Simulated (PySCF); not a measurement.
Write Cartesian coordinates for `C[C@@H]1CCO[Si@@](Br)(C#N)O1` as optimised with PBE0-D3(BJ)/def2-SVP.

```
atom  x, y, z in Å
C1    -0.6856    2.5026    1.4185
C2     0.6269    1.7575    1.3422
C3     0.7490    0.6605    2.3950
C4     2.0902   -0.0537    2.3774
O5     3.1758    0.8308    2.6118
Si6    3.1849    2.3538    2.0065
Br7    3.8815    3.7997    3.4895
C8     4.3749    2.4389    0.5929
N9     5.1120    2.4649   -0.3016
O10    1.6791    2.7178    1.4773
H11   -0.8080    2.9576    2.4131
H12   -0.7078    3.3049    0.6680
H13   -1.5312    1.8238    1.2336
H14    0.7259    1.2976    0.3401
H15    0.5823    1.1013    3.3936
H16   -0.0503   -0.0800    2.2314
H17    2.2406   -0.5666    1.4097
H18    2.1242   -0.8228    3.1634
```

Orientation and origin are arbitrary. Atoms count from 1 in this order. O10 (silyl ether oxygen) is bent (angle 123.9°). Si6 (oxygen-bound silicon) is tetrahedral (angles from 106.4° to 111.5°). The 6-membered ring C2–C3–C4–O5–Si6–O10 has internal angles of 108.7° to 123.9°; it is puckered, 0.19 Å rms from its mean plane, widest ring torsion 60°. O5 (silyl ether oxygen) is bent (angle 121.5°).

Bonds between heavy atoms (Å): C1–C2 1.511, C2–C3 1.525, C3–C4 1.520, C4–O5 1.420, O5–Si6 1.639, Si6–Br7 2.185, Si6–C8 1.850, C8≡N9 1.159, Si6–O10 1.637, C2–O10 1.431.

Theory: PySCF 2.14.0, PBE0-D3(BJ)/def2-SVP geometry optimisation, gas phase.

Point group: C1 (no symmetry element, even within 0.4 Å). PBE0-D3(BJ)/def2-SVP frequencies: not computed here. The numbers are those of one conformer (C1–C2–C3–C4 -177°, C2–C3–C4–O5 60°, C3–C4–O5–Si6 -37°, C4–O5–Si6–Br7 137°).

The PBE0-D3(BJ)/def2-SVP geometry optimisation behind this (18 atoms in its input) took 10 min on one thread (processor not recorded).
